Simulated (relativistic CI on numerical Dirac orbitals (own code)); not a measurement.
## Th XLII: q coefficients and field-shift factors

Method of calculation: Dirac-Coulomb-Breit CI, KLI orbitals optimised for each configuration, derivatives by finite differences, unscaled Slater integrals, QED left out (own radial code, finite nucleus).

Configuration list (outside the closed core [Ar] 3d10 4p6 4d10): 4s2.4f3, 4s2.4f2.5s, 4s2.4f2.5p, 4s2.4f.5s2, 4s.4f4, 4s2.4f.5s.5p, 4s2.4f2.5d, 4s2.4f.5p2. Levels of other configurations are missing.

With x = (α/α₀)² − 1 an excitation energy changes as ω = ω₀ + qx; K = 2q/ω₀ is the relative enhancement. Terms are leading LS components, so labels can repeat. The field-shift factor is F = δν/δ⟨r²⟩ for the transition from the lowest level.

Lowest level 4s2.4f3 4I°_9/2.

```tsv
Level	ω₀ (cm⁻¹)	q (cm⁻¹)	F (GHz/fm²)
4s2.4f3 4F°_3/2	60568	2304	1.25
4s2.4f3 4I°_11/2	86822	92760	8.32
4s2.4f3 4G°_5/2	95353	10140	2.52
4s2.4f3 2G°_9/2	120501	87820	8.59
4s2.4f3 4I°_13/2	132798	106600	10.2
4s2.4f3 4F°_5/2	142105	92700	9.32
4s2.4f3 4S°_3/2	143356	94200	9.42
4s2.4f3 2G°_7/2	144428	92800	9.4
4s2.4f3 2K°_15/2	161849	105200	10.7
4s2.4f3 4G°_7/2	169033	100200	10.4
4s2.4f3 2H°_11/2	189683	99930	10.8
4s2.4f3 4D°_1/2	190217	94010	10.3
4s2.4f3 4D°_3/2	192138	93440	10.3
```

At this charge energies of transitions that change n are usually good to better than 1 %, and those within a shell (Δn = 0) to a few per cent.

**Question.** Which transition from the lowest level has the largest |K|?

**Answer.** 4s2.4f3 4I°_11/2 at 86822 cm⁻¹, K = 2.14.
